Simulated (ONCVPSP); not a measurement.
**Pd (Z = 46) ONCV: all-electron and pseudo phase curves**

```
Element                 : Pd (Z = 46)
Generator               : ONCVPSP 4.0.1
Type                    : optimised norm-conserving Vanderbilt (ONCV)
Functional              : Wu-Cohen
Relativity              : scalar-relativistic
Frozen core             : [Ar] 3d10
Valence charge          : 18
Reference configuration : 4s2 4p6 4d10
Partial waves           : 4s: rc 1.55 bohr, ncon 4, nbas 8, qcut 8.5 1/bohr, 2 projectors, debl 0.9 Ha; 4p: rc 1.15 bohr, ncon 3, nbas 7, qcut 8.6 1/bohr, 2 projectors, debl 3.8 Ha; 4d: rc 2.00 bohr, ncon 4, nbas 9, qcut 9.4 1/bohr, 2 projectors, debl 2.5 Ha
Local potential         : polynomial inside 0.90 bohr (lpopt 5, dvloc0 2 Ha)
Core correction         : Teter function, fcfact 2.75, rcfact 1.05
```

In the s channel the program set the typed energies aside and used -3.134, 0.250 Ha.

The phase is arctan(r·R′/R) of the radial function R(r), unwrapped; energies in Ha, scanned from -5 to 5 Ha. A pole is an energy at which the radial function vanishes at the test radius. The pseudo phase is shifted by a multiple of π to meet the all-electron one at the reference energy, and phase errors are pseudo minus all-electron; the curves can meet again beyond the range given. Levels narrower than the energy grid can be missing from the lists of poles.

**Question.** For each channel, where are the poles, and over which energies does the pseudopotential scatter like the atom?

**Answer.**

```json
{"channel": "s", "radius (bohr)": "1.57", "reference energy (Ha)": "-3.13", "poles, all-electron": "-2.67", "poles, pseudo": "-2.67", "unbroken range about the reference energy with phases within 0.05 rad": "the whole range", "phase error 1 Ha above the reference energy (rad)": "-0.000"}
{"channel": "p", "radius (bohr)": "1.16", "reference energy (Ha)": "-1.88", "poles, all-electron": "1.58", "poles, pseudo": "1.58", "unbroken range about the reference energy with phases within 0.05 rad": "the whole range", "phase error 1 Ha above the reference energy (rad)": "-0.000"}
{"channel": "d", "radius (bohr)": "2.03", "reference energy (Ha)": "-0.15", "poles, all-electron": "0.30", "poles, pseudo": "0.30", "unbroken range about the reference energy with phases within 0.05 rad": "the whole range", "phase error 1 Ha above the reference energy (rad)": "+0.000"}
```

Phases in the p channel:

```json
{"E (Ha)": "-4.96", "all-electron": "0.746", "pseudo": "0.745"}
{"E (Ha)": "-4.48", "all-electron": "0.541", "pseudo": "0.540"}
{"E (Ha)": "-4.00", "all-electron": "0.235", "pseudo": "0.234"}
{"E (Ha)": "-3.52", "all-electron": "-0.166", "pseudo": "-0.167"}
{"E (Ha)": "-3.04", "all-electron": "-0.567", "pseudo": "-0.567"}
{"E (Ha)": "-2.56", "all-electron": "-0.870", "pseudo": "-0.870"}
{"E (Ha)": "-2.08", "all-electron": "-1.075", "pseudo": "-1.075"}
{"E (Ha)": "-1.60", "all-electron": "-1.213", "pseudo": "-1.213"}
{"E (Ha)": "-1.12", "all-electron": "-1.310", "pseudo": "-1.310"}
{"E (Ha)": "-0.64", "all-electron": "-1.381", "pseudo": "-1.381"}
{"E (Ha)": "-0.16", "all-electron": "-1.437", "pseudo": "-1.437"}
{"E (Ha)": "0.32", "all-electron": "-1.482", "pseudo": "-1.482"}
{"E (Ha)": "0.80", "all-electron": "-1.519", "pseudo": "-1.520"}
{"E (Ha)": "1.28", "all-electron": "-1.552", "pseudo": "-1.552"}
{"E (Ha)": "1.76", "all-electron": "-1.581", "pseudo": "-1.581"}
{"E (Ha)": "2.24", "all-electron": "-1.608", "pseudo": "-1.608"}
{"E (Ha)": "2.72", "all-electron": "-1.633", "pseudo": "-1.633"}
{"E (Ha)": "3.20", "all-electron": "-1.658", "pseudo": "-1.659"}
{"E (Ha)": "3.68", "all-electron": "-1.684", "pseudo": "-1.684"}
{"E (Ha)": "4.16", "all-electron": "-1.710", "pseudo": "-1.710"}
{"E (Ha)": "4.64", "all-electron": "-1.738", "pseudo": "-1.738"}
```

Timing: the ONCVPSP run behind this took 3.9 s (wall time) on one thread (processor not recorded).
